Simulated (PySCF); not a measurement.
**Computed properties of Al(Me)(PH2)2 (CH7AlP2), SMILES [PH2][Al]([CH3])[PH2]**

Al(Me)(PH2)2 (CH7AlP2), SMILES [CH3][Al]([PH2])[PH2]. Geometry optimised at ωB97X-D3(BJ)/def2-SVP. One conformer was computed; it need not be the lowest. All values are computed for the isolated molecule unless a solvent is named; none is compared with measurement here.

**Structure.** The optimised structure has Cs symmetry. All 27 harmonic modes at ωB97X-D3(BJ)/def2-SVP (PySCF) are real, so it is a minimum. With heavy atoms numbered as in [Al:1]([CH3:2])([PH2:6])[PH2:9], the shortest bond between them is Al1–C2 at 1.955 Å and the longest Al1–P9 at 2.318 Å.

**Vibrations.** The strongest infrared lines (harmonic, unscaled, degenerate partners summed) lie at 718 cm⁻¹ (115 km/mol, H 70 %, C 17 %, Al 12 %), 2458 cm⁻¹ (81 km/mol, H 97 %), 485 cm⁻¹ (57 km/mol, Al 49 %, P 37 %, H 13 %). The softest mode is at 30 cm⁻¹ and the zero-point energy is 44.6 kcal/mol.

**Electronic structure.** ωB97X/def2-TZVP (PySCF) places the frontier levels at -9.04 and 0.70 eV, a gap of 9.74 eV, and gives a dipole moment of 1.74 D and a mean polarisability of 94.0 bohr³. PBE/def2-TZVP (PySCF) at the same geometry gives -5.78 and -1.89 eV, so its gap is 5.85 eV narrower. An orbital gap is neither the optical nor the fundamental gap.

**Excitations.** TDA-CAM-B3LYP/def2-SVPD (PySCF) has S1 at 4.83 eV (257 nm, f = 0.050, bright); the most intense of the 10 singlets computed lies at 6.84 eV (f = 0.21). T1 (TDA) is at 4.15 eV, 0.68 eV under S1. TDA-PBE/def2-SVPD (PySCF) puts S1 at 4.24 eV. No vertical singlet excitation falls in the visible range (under 3.1 eV).

**NMR.** GIAO shifts at PBE0/pcSseg-1 (PySCF) (non-relativistic, atoms alike by connectivity averaged): ¹³C at -1.3 ppm against TMS; ¹H from 0.4 to 1.7 ppm against TMS.
